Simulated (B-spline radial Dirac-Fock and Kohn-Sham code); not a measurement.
**The L2-M23M23 Auger spectrum of Cf⁺**

System: californium as Cf⁺, [Rn] 5f10 7s1.

Level of theory: multi-electron Dirac-Fock with separately optimised hole states, Breit and Lamb-shift corrections added in first order; a radial B-spline solver. The two-hole levels come from diagonalising the Coulomb interaction among the jj configurations; intensities are independent-particle Coulomb rates. Kinetic energies are from the vacuum level. Correlation and solid-state effects are left out. Open outer shells are spectators and are not coupled to the holes.

```csv
kinetic energy (eV),J,leading jj holes (weight),leading LS term (weight)
12273.4,0,M2M2 (1.00),³P0 (0.66)
13517.4,2,M2M3 (1.00),¹D2 (0.67)
13530.5,1,M2M3 (1.00),³P1 (1.00)
14733.3,0,M3M3 (1.00),¹S0 (0.66)
14759.9,2,M3M3 (1.00),³P2 (0.67)
```

The intensity is shared as follows: 13517.4 eV 47.3 %, 12273.4 eV 29.8 %, 13530.5 eV 21.9 %, 14733.3 eV 0.5 %, 14759.9 eV 0.4 %.

The strongest line, by its leading LS label ¹D2, lies at 13517.4 eV. The mean weight of the leading component is 1.00 in jj and 0.73 in LS coupling, so jj labels describe these levels better.

Values without a named source are computed, but for edge energies of neutral atoms, which are taken from tables.
